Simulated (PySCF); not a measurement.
## C₆ coefficients of unlike pairs at UHF

Calculated with PySCF 2.14 from the dipole response of each species, C₆(A,B) = (3/π) ∫ α_A(iu) α_B(iu) du, in atomic units, from isotropic polarisabilities. For ions this is the dispersion term alone; charge-induced terms of lower order in 1/R come first.

| species | configuration | basis | relativity | α (bohr³) | C₆ (like pair) |
| --- | --- | --- | --- | --- | --- |
| Kr³⁺ | [Ar] 3d10 4s2 4p3 (4S) | def2-QZVPPD (12s8p5d4f1g) | none | 5.796 | 23.04 |
| Se³⁺ | [Ar] 3d10 4s2 4p1 (2P) | def2-QZVPPD (12s8p5d4f1g) | none | 7.300 | 26.42 |
| Tc | [Kr] 4d5 5s2 (6S) | aug-cc-pVDZ-PP with ECP28MDF (5s5p4d2f) | core potential | 133.9 | 1534 |
| Ra | [Rn] 7s2 (1S) | aug-cc-pVDZ-X2C (9s8p6d1f) | spin-free X2C | 297.6 | 6377 |

Question: Estimate C₆ for Ra with Se³⁺.

Answer: The integral gives 292.1. The combination rule 2 C_A C_B / (C_A α_B/α_A + C_B α_A/α_B) gives 273.2 and the geometric mean 410.4.

No spin-orbit coupling is included.

The other pairs:

```tsv
pair	C₆
Se³⁺, Kr³⁺	24.42
Ra, Kr³⁺	245.2
Tc, Se³⁺	163.4
Tc, Kr³⁺	140.1
Ra, Tc	3083
```
